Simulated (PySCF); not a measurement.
**Magnetisability: SMILES CCCCP(CN(C)C)C(F)(F)F, C8H17F3NP**

Molfile (atoms numbered from 1):
```
C8H17F3NP
     RDKit          3D

 30 29  0  0  0  0  0  0  0  0999 V2000
    4.4615    0.5156   -0.7388 C   0  0  0  0  0  0  0  0  0  0  0  0
    2.9778    0.4971   -1.0851 C   0  0  0  0  0  0  0  0  0  0  0  0
    2.1383   -0.0281    0.0772 C   0  0  0  0  0  0  0  0  0  0  0  0
    0.6494   -0.0371   -0.2668 C   0  0  0  0  0  0  0  0  0  0  0  0
   -0.3835   -0.6834    1.1297 P   0  0  0  0  0  0  0  0  0  0  0  0
   -2.0501   -0.5780    0.2903 C   0  0  0  0  0  0  0  0  0  0  0  0
   -2.3810    0.8180    0.1101 N   0  0  0  0  0  0  0  0  0  0  0  0
   -3.4468    1.0002   -0.8546 C   0  0  0  0  0  0  0  0  0  0  0  0
   -2.6903    1.4546    1.3719 C   0  0  0  0  0  0  0  0  0  0  0  0
   -0.1779   -2.5328    0.7619 C   0  0  0  0  0  0  0  0  0  0  0  0
   -0.2942   -2.8700   -0.5365 F   0  0  0  0  0  0  0  0  0  0  0  0
   -1.1135   -3.2402    1.4168 F   0  0  0  0  0  0  0  0  0  0  0  0
    1.0127   -2.9977    1.1641 F   0  0  0  0  0  0  0  0  0  0  0  0
    4.8060   -0.4858   -0.4910 H   0  0  0  0  0  0  0  0  0  0  0  0
    4.6456    1.1611    0.1170 H   0  0  0  0  0  0  0  0  0  0  0  0
    5.0474    0.8824   -1.5782 H   0  0  0  0  0  0  0  0  0  0  0  0
    2.6490    1.5065   -1.3435 H   0  0  0  0  0  0  0  0  0  0  0  0
    2.8186   -0.1385   -1.9592 H   0  0  0  0  0  0  0  0  0  0  0  0
    2.3020    0.5985    0.9573 H   0  0  0  0  0  0  0  0  0  0  0  0
    2.4690   -1.0392    0.3265 H   0  0  0  0  0  0  0  0  0  0  0  0
    0.2923    0.9822   -0.4421 H   0  0  0  0  0  0  0  0  0  0  0  0
    0.4621   -0.6237   -1.1716 H   0  0  0  0  0  0  0  0  0  0  0  0
   -1.9880   -1.0591   -0.6920 H   0  0  0  0  0  0  0  0  0  0  0  0
   -2.7925   -1.1217    0.9031 H   0  0  0  0  0  0  0  0  0  0  0  0
   -3.1543    0.5561   -1.8048 H   0  0  0  0  0  0  0  0  0  0  0  0
   -3.6053    2.0668   -1.0061 H   0  0  0  0  0  0  0  0  0  0  0  0
   -4.3952    0.5468   -0.5298 H   0  0  0  0  0  0  0  0  0  0  0  0
   -1.8395    1.3344    2.0447 H   0  0  0  0  0  0  0  0  0  0  0  0
   -2.8564    2.5176    1.2054 H   0  0  0  0  0  0  0  0  0  0  0  0
   -3.5811    1.0262    1.8550 H   0  0  0  0  0  0  0  0  0  0  0  0
  1  2  1  0
  2  3  1  0
  3  4  1  0
  4  5  1  0
  5  6  1  0
  6  7  1  0
  7  8  1  0
  7  9  1  0
  5 10  1  0
 10 11  1  0
 10 12  1  0
 10 13  1  0
  1 14  1  0
  1 15  1  0
  1 16  1  0
  2 17  1  0
  2 18  1  0
  3 19  1  0
  3 20  1  0
  4 21  1  0
  4 22  1  0
  6 23  1  0
  6 24  1  0
  8 25  1  0
  8 26  1  0
  8 27  1  0
  9 28  1  0
  9 29  1  0
  9 30  1  0
M  END
```

Method used: GIAO BHandHLYP/pcSseg-1 magnetisability, rotational g tensor and spin-rotation constants, non-relativistic, gas phase (PySCF). Geometry: GFN2-xTB.

Task: What are the magnetisability and the molar susceptibility?

Result: Isotropic -2282 × 10⁻³⁰ J/T², or -137.4 × 10⁻⁶ cm³/mol; principal values -2341, -2258, -2246 × 10⁻³⁰ J/T², anisotropy 89 × 10⁻³⁰ J/T² (root of half the summed squared differences of the principal values). The susceptibility is in cgs units.

Task: Split it along the inertial axes a, b, c into diamagnetic and paramagnetic parts about the centre of mass, with the quadrupole moment.

Result: 
| axis | χ (10⁻⁶ cm³/mol) | diamagnetic (10⁻⁶ cm³/mol) | paramagnetic (10⁻⁶ cm³/mol) | summed x² of all electrons (Å²) | quadrupole Θ (D Å) |
| --- | --- | --- | --- | --- | --- |
| a | -139.4 | -1800.2 | 1660.8 | 609.3 | +7.40 |
| b | -136.3 | -2967.2 | 2830.9 | 334.2 | -5.78 |
| c | -136.4 | -4002.8 | 3866.4 | 90.1 | -1.62 |

Anisotropies 2χaa − χbb − χcc = -6.1 and 2χbb − χaa − χcc = +3.2 × 10⁻⁶ cm³/mol. Θ is traceless in Buckingham's convention.

Task: And the rotational g tensor?

Result: 
| axis | rotational constant (GHz) | g | nuclear part | electronic part |
| --- | --- | --- | --- | --- |
| a | 0.7045 | -0.0067 | 0.5430 | -0.5497 |
| b | 0.4467 | -0.0033 | 0.5909 | -0.5941 |
| c | 0.3151 | -0.0027 | 0.5696 | -0.5723 |

Asymmetric top; isotopes 12C, 19F, 1H, 14N, 31P; no vibrational averaging.

Cost: the PySCF run behind this (30 atoms in its input) took 4.7 min (wall time) on one thread of Arm Neoverse N1, with a peak memory of 1.8 GiB. The host was shared with other jobs, which can slow a run.
